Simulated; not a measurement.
Someone proposes this structure and relaxes it. MoF6 (intended: SMILES [F][Mo]([F])([F])([F])([F])[F]), every atom displaced at random, sigma 0.40 A.

```xyz
7

Mo     0.4503    -0.3222    -0.0424
F      1.0614    -0.0611    -1.4426
F     -1.0727     0.1718     1.2612
F     -1.9334     0.2008    -1.1817
F     -1.1603    -0.9592    -0.4544
F      1.0112     1.7272     0.7928
F      1.6435    -0.7573     1.0671
```
Charge 0, spin multiplicity 1.

**Question.** Describe the outcome of relaxing it with PBE0-D3(BJ)/def2-TZVP with def2 ECPs, restricted as run.

**Answer.** After 9 energy evaluations the energy has fallen by 11.48 eV and the intended bonds are there. Against the start: No longer counted as bonds: F4–F5 (1.57 → 2.57 Å). Newly counted as bonds: Mo1–F4 (2.69 → 1.82 Å). The end point (Oh): minimum.

Final geometry:
Bonds (Å): Mo1–F2 1.817, Mo1–F3 1.817, Mo1–F4 1.817, Mo1–F5 1.817, Mo1–F6 1.817, Mo1–F7 1.817; angles (°): F2–Mo1–F3 180.0, F2–Mo1–F4 90.0, F2–Mo1–F5 90.0, F2–Mo1–F6 90.0, F2–Mo1–F7 90.0, F3–Mo1–F4 90.0, F3–Mo1–F5 90.0, F3–Mo1–F6 90.0, F3–Mo1–F7 90.0, F4–Mo1–F5 90.0, F4–Mo1–F6 90.0, F4–Mo1–F7 180.0, F5–Mo1–F6 180.0, F5–Mo1–F7 90.0, F6–Mo1–F7 90.0.

Bonds are judged by distance (1.2 times the sum of covalent radii, 1.32 for bridging hydrogen, 1.5 where pieces are held stiffly; atoms across a flat four-ring of two O, N, S or halogen bridges, and doubly bridged s-block atoms, are not joined).
